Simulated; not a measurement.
Species: the astatine ion At71+. Configuration: [Ne] 3s2 3p2. All-electron calculation, non-relativistic Kohn-Sham, LDA (Slater exchange, Perdew-Wang correlation), spin-unpolarised, spherical densities, point nucleus; relativity is left out, which matters for an element this heavy. Program: a radial shooting solver on a logarithmic mesh with Libxc functionals. Some entries of the table are withheld. Estimate them.

| orbital | occ. | eigenvalue (eV) | <1/r> (bohr^-1) |
|---|---|---|---|
| 1s | 2 | (1) | 84.43 |
| 2s | 2 | -20394.99 | (2) |
| 2p | 6 | -19965.35 | (3) |
| 3s | 2 | -8526.698 | (4) |
| 3p | 2 | -8365.426 | (5) |

Answer. 
(1) 1s eigenvalue (eV): -91331.96
(2) 2s <1/r> (bohr^-1): 20.22
(3) 2p <1/r> (bohr^-1): 20.21
(4) 3s <1/r> (bohr^-1): 8.611
(5) 3p <1/r> (bohr^-1): 8.571

Cost: the run behind this took 0.05 s (wall time) on one thread (processor not recorded).
